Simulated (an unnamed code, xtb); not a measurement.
Breaking the Si3–C2 bond in C2H8O3Si (SMILES CC[Si](O)(O)O) (multiplicity 1 held, fragments rigid). Energies count from the point at 1.860 Å.
Geometry at that point (charge 0, multiplicity 1):
```xyz
14

C     -2.3783     0.2308     0.3440
C     -1.1083    -0.4301     0.8975
Si     0.4309    -0.0363    -0.0699
O      0.7310     1.5767    -0.1765
O      1.6447    -0.8446     0.7005
O      0.3214    -0.4540    -1.6563
H     -2.2883     1.3185     0.3382
H     -2.5705    -0.0805    -0.6842
H     -3.2555    -0.0278     0.9401
H     -0.9460    -0.1313     1.9384
H     -1.2267    -1.5183     0.9252
H      0.8593     2.0560     0.6449
H      2.5325    -0.7530     0.3433
H      0.2048    -1.3847    -1.8590
```

Restricted levels (R-, RO-) in cc, def2 and unpolarised 6-31G sets keep to the state of the molecule at rest. U- levels take the lowest unrestricted solution at each point, which mixes spins at long bonds. Active spaces are followed from a long bond inwards. Levels need not reach the same state.

Correlated levels freeze the cores.

Run with the unnamed code (Gaussian orbitals); xtb for the GFN methods. Values without a source in brackets are computed. The GFN methods have no spin term and hold the electronic entropy of 300 K.

| level | energy at R = 5.022 Å (kcal/mol) |
|---|---|
| GFN2-xTB | 109.23 |
| R-HF/cc-pV(D+d)Z | 182.98 |
| U-HF/cc-pV(D+d)Z | 80.79 |
| R-SCS-MP2/cc-pV(D+d)Z | 110.37 |
| U-CCSD/cc-pV(D+d)Z | 101.59 |
| R-CCSD(T)/cc-pV(D+d)Z | 97.06 |
| CASSCF(2,2)/cc-pV(D+d)Z | [?] |
| SC-NEVPT2 on CASSCF(2,2)/cc-pV(D+d)Z | 102.28 |
| FIC-MRCISD+Q on CASSCF(2,2)/cc-pV(D+d)Z | 102.31 |

At this length the bond is broken and coupled cluster on a closed-shell reference fails: R-CCSD(T) falls below the NEVPT2 and MRCISD+Q values, which is a failure of the method and not the bond's true energy.

Task: Fill in the missing entries.

Result: 
- CASSCF(2,2)/cc-pV(D+d)Z, energy at R = 5.022 Å (kcal/mol): 90.75

Doubts at one or more of the structures used: a restricted determinant that unrestricted orbitals would lower (R-HF/cc-pV(D+d)Z, R-SCS-MP2/cc-pV(D+d)Z, R-CCSD(T)/cc-pV(D+d)Z); a spin-contaminated determinant (U-HF/cc-pV(D+d)Z, U-CCSD/cc-pV(D+d)Z); other coupled-cluster roots lie near (R-CCSD(T)/cc-pV(D+d)Z).

The unnamed code is a first-principles code.
